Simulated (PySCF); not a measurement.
Spectra and structures to be paired. The calculation used TDDFT wB97X-D/def2-SVPD, vertical, gas phase, core orbitals frozen in the response in PySCF 2.14.0, density-fitted response routines. Geometries: GFN2-xTB; one conformer of each isolated species. Triplets are in the Tamm–Dancoff approximation.

A. `O[Si@H]1O[SiH2]C2(CC2)O1`
B. `C=CC(Cl)(Cl)[C@@H](C)O`
C. `C#C[C@@]1(F)CCCS1`

Lowest singlet levels (six at most, fewer where fewer were computed) with oscillator strengths:

1. 6.60 eV (f 0.061); 6.71 eV (f 0.072); 6.84 eV (f 0.054); 7.00 eV (f 0.049); 7.16 eV (f 0.019); 7.34 eV (f 0.073); T1 4.41 eV
2. 5.25 eV (f 0.004); 6.21 eV (f 0.004); 6.42 eV (f 0.014); 6.58 eV (f 0.006); 6.81 eV (f 0.020); 6.97 eV (f 0.002); T1 4.75 eV
3. 6.68 eV (f 0.004); 7.00 eV (f 0.009); 7.51 eV (f 0.015); 7.79 eV (f 0.002); 7.91 eV (f 0.008); 7.97 eV (f 0.006); T1 6.51 eV

Problem. Match each spectrum to its molecule.

Solution. 1 = B, 2 = C, 3 = A.
- A: S1 at 6.68 eV, HOMO→LUMO (84%); Löwdin shares by element: HOMO carbon 51%, oxygen 32% or more (atoms not listed hold the other 17%); LUMO silicon 43%, hydrogen 18% or more (atoms not listed hold the other 39%); HOMO -9.40 and LUMO 1.60 eV.
- B: S1 at 6.60 eV, HOMO→LUMO (54%), HOMO-1→LUMO (32%); Löwdin shares by element: HOMO carbon 57% or more, chlorine 13% or more, oxygen 11% (atoms not listed hold the other 19%); LUMO carbon 58% or more, chlorine 19% or more (atoms not listed hold the other 23%); HOMO -9.81 and LUMO 0.96 eV.
- C: S1 at 5.25 eV, HOMO→LUMO (81%); Löwdin shares by element: HOMO sulfur 66%, carbon 19% or more; LUMO sulfur 47%, carbon 35% or more (atoms not listed hold the other 17%); HOMO -8.65 and LUMO 1.64 eV.
A and B have S1 within 0.09 eV of each other; their strongest listed levels stand at 7.51 eV (f 0.015) and 7.34 eV (f 0.073).

Run times: 3 timed runs behind this (TDDFT wB97X-D/def2-SVPD; inputs of 15 to 16 atoms) took 54 s to 1.9 min of wall time each, on one thread (processor not recorded).
